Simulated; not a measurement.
Task: Ionisation of neutral actinium, [Rn] 6d1 7s2, to [Rn] 7s2 as the strength of local exchange is varied. Calculated with a radial shooting solver on a logarithmic mesh with Libxc functionals: scalar-relativistic Kohn-Sham, Slater X-alpha exchange (alpha = 2/3 is LDA exchange), no correlation, spin-unpolarised, spherical densities, finite nucleus; Fermi nuclear charge, rms radius 5.6697 fm.

alpha  E(Ac) (hartree)  exchange (hartree)  IE (eV)  -e of the level emptied (eV)  <r> of it (bohr)
0.667      -25669.2923           -422.4569    4.277                    1.489 (6d)             3.690
0.685      -25680.7794           -434.0508    4.405                    1.589 (6d)             3.650
0.884      -25808.1176           -562.9021    5.930                    2.837 (6d)             3.288
1.03       -25901.9396           -658.2225    7.173                    3.901 (6d)             3.090
x          -25679.5028           -432.7621    4.391                    1.578 (6d)             3.654

Which alpha was used in the last row?

Result: alpha = 0.683. NIST Atomic Spectra Database: 5.380 eV (measured). The Delta-SCF value meets it near alpha = 0.81. Spin polarisation and multiplet splitting are left out, so open shells lie too high by an amount that depends on their filling. Spin-orbit splitting is averaged out at the scalar-relativistic level.

Beside tabulated values, note that spin-unpolarised runs miss the spin-polarisation part of the exchange energy of open shells, and scalar-relativistic runs lack spin-orbit coupling.

Time and hardware: 10 timed runs behind this took 0.19 to 0.2 s of wall time each (median 0.2 s), on one thread (processor not recorded).
